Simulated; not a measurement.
One change: `C#CB(C)CCl` becomes `CB(C=S)CCl`.

PBE0-D4/def2-TZVP geometries, multiplicity 1. Each molecule was computed in one conformer, which needn't be the lowest.

```tsv
property	`C#CB(C)CCl`
LUMO energy (PBE/def2-TZVPP) / eV	-2.66
HOMO energy (B3LYP/def2-TZVPP) / eV	-7.64
HOMO–LUMO gap (PBE0/def2-TZVPP) / eV	6.13
HOMO energy (PBE/def2-TZVPP) / eV	-6.61
HOMO–LUMO gap (B3LYP/def2-TZVPP) / eV	5.72
HOMO–LUMO gap (PBE/def2-TZVPP) / eV	3.95
```

Problem. What does the change do to each property? (Estimate.)

Solution. The calculation gave: 
```csv
property,`CB(C=S)CCl`,shift
LUMO energy (PBE/def2-TZVPP) / eV,-3.45,-0.79
HOMO energy (B3LYP/def2-TZVPP) / eV,-6.43,1.21
HOMO–LUMO gap (PBE0/def2-TZVPP) / eV,4.13,-2.00
HOMO energy (PBE/def2-TZVPP) / eV,-5.47,1.14
HOMO–LUMO gap (B3LYP/def2-TZVPP) / eV,3.72,-2.00
HOMO–LUMO gap (PBE/def2-TZVPP) / eV,2.03,-1.92
```

With PBE0 the HOMO rises by 1.22 eV and the LUMO falls by 0.78 eV, so the gap narrows by about 2.00 eV. PBE moves the HOMO by 1.14 eV and ωB97M-V by 1.28 eV.

B3LYP here is the variant with VWN-RPA as its local correlation; programs differ in this.

Positive LUMOs are unbound, so they and the gaps depend on the basis.

Wall times of runs on species here (12 atoms): PBE0-D4/def2-TZVPP single point (2 runs), 4.1 to 4.8 s each; B97M-V/def2-TZVPP single point, 13 s; PBE0-D4/def2-TZVP relaxation (2 runs), 39 s to 3.1 min each; PBE0-D4/def2-TZVP vibrational analysis, 4.4 min. They ran on 4 threads of Arm Neoverse V1 or Arm Neoverse V2. The hosts were shared, and the program was a development build.
